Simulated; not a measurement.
Reactions of `[Cl][GaH][Cl]`.

Computed with an electronic-structure code on PBE0-D4/def2-TZVP structures; ΔE is electronic, products minus reactants. CCSD(T)/CBS is the MP2 limit (def2-TZVPP, def2-QZVPP) plus CCSD(T) − MP2 in def2-TZVPP, frozen cores. This one scheme is used for every species, atoms too. DFT in def2-TZVPP. No spin–orbit coupling; open shells (•) take unrestricted orbitals. Spin–orbit coupling would lower the free atoms: a little for Cl; clearly for Ga. For Br, Ga, Se outer-core shells are correlated without core-valence functions, so the limit isn't a true one: a few kJ/mol of doubt a bond, and 10 to 20 or more in all where bonds break to atoms. Scalar relativity is left out up to krypton. One conformer a species, not always the lowest.

```json
{"reaction": "`[Cl][GaH][Cl]` + `[SiH3][SeH]` → `[SiH3][Se][GaH][Cl]` + HCl", "HF/CBS(def2) (kJ/mol)": "26", "PBE-D4 (kJ/mol)": "3", "MP2/CBS(def2) (kJ/mol)": "-1", "CCSD(T)/CBS(def2) (kJ/mol)": "3"}
{"reaction": "`[Cl][GaH][Cl]` + HBr → `[Cl][GaH][Br]` + HCl", "HF/CBS(def2) (kJ/mol)": "-10", "PBE-D4 (kJ/mol)": "-10", "MP2/CBS(def2) (kJ/mol)": "-12", "CCSD(T)/CBS(def2) (kJ/mol)": "-11"}
{"reaction": "`[Cl][GaH][Cl]` + `NCN` → `NC[NH][GaH][Cl]` + HCl", "HF/CBS(def2) (kJ/mol)": "87", "PBE-D4 (kJ/mol)": "64", "MP2/CBS(def2) (kJ/mol)": "59", "CCSD(T)/CBS(def2) (kJ/mol)": "60"}
{"reaction": "`[Cl][GaH][Cl]` + `C[SeH]` → `C[Se][GaH][Cl]` + HCl", "HF/CBS(def2) (kJ/mol)": "30", "PBE-D4 (kJ/mol)": "3", "MP2/CBS(def2) (kJ/mol)": "2", "CCSD(T)/CBS(def2) (kJ/mol)": "5"}
{"reaction": "`[Cl][GaH][Cl]` + H₂O → `[OH][GaH][Cl]` + HCl", "HF/CBS(def2) (kJ/mol)": "61", "PBE-D4 (kJ/mol)": "52", "MP2/CBS(def2) (kJ/mol)": "55", "CCSD(T)/CBS(def2) (kJ/mol)": "54"}
{"reaction": "`[Cl][GaH][Cl]` + H₂S → `[SH][GaH][Cl]` + HCl", "HF/CBS(def2) (kJ/mol)": "39", "PBE-D4 (kJ/mol)": "20", "MP2/CBS(def2) (kJ/mol)": "22", "CCSD(T)/CBS(def2) (kJ/mol)": "23"}
{"reaction": "`[Cl][GaH][Cl]` → Cl• + `[Cl][GaH]`•", "HF/CBS(def2) (kJ/mol)": "332", "PBE-D4 (kJ/mol)": "433", "MP2/CBS(def2) (kJ/mol)": "472", "CCSD(T)/CBS(def2) (kJ/mol)": "450"}
{"reaction": "`[Cl][GaH][Cl]` + `CCNC` → `CC[N](C)[GaH][Cl]` + HCl", "HF/CBS(def2) (kJ/mol)": "103", "PBE-D4 (kJ/mol)": "67", "MP2/CBS(def2) (kJ/mol)": "60", "CCSD(T)/CBS(def2) (kJ/mol)": "62"}
{"reaction": "`[Cl][GaH][Cl]` + CH₄ → `[CH3][GaH][Cl]` + HCl", "HF/CBS(def2) (kJ/mol)": "148", "PBE-D4 (kJ/mol)": "125", "MP2/CBS(def2) (kJ/mol)": "127", "CCSD(T)/CBS(def2) (kJ/mol)": "125"}
{"reaction": "`[Cl][GaH][Cl]` → 2 Cl• + Ga• + H•", "HF/CBS(def2) (kJ/mol)": "781", "PBE-D4 (kJ/mol)": "1025", "MP2/CBS(def2) (kJ/mol)": "1068", "CCSD(T)/CBS(def2) (kJ/mol)": "1033"}
```

Largest T1 diagnostic: 0.015, for `[Cl][GaH]`•.

Wall-clock times of runs on species here (2 to 15 atoms): PBE-D4/def2-TZVPP single point (19 runs), 0.2 to 13 s each on 2 to 4 threads, plus one NVIDIA H100 GPU for one of the runs; CCSD(T)/def2-QZVPP single point (6 runs), 0.95 to 8 s each on 2 threads, plus one NVIDIA H100 GPU for one of the runs; MP2/def2-QZVPP single point (13 runs), 7.5 to 29 s each on 2 to 4 threads, plus one NVIDIA H100 GPU for 3 of the runs; PBE0-D4/def2-TZVP vibrational analysis (17 runs), 0.8 s to 3.1 min each on 2 to 4 threads, plus one NVIDIA H100 GPU for 2 of the runs. They ran on various AMD EPYC and Arm Neoverse processors (where recorded). Some hosts and some GPUs were shared with other jobs. The program was a development build.
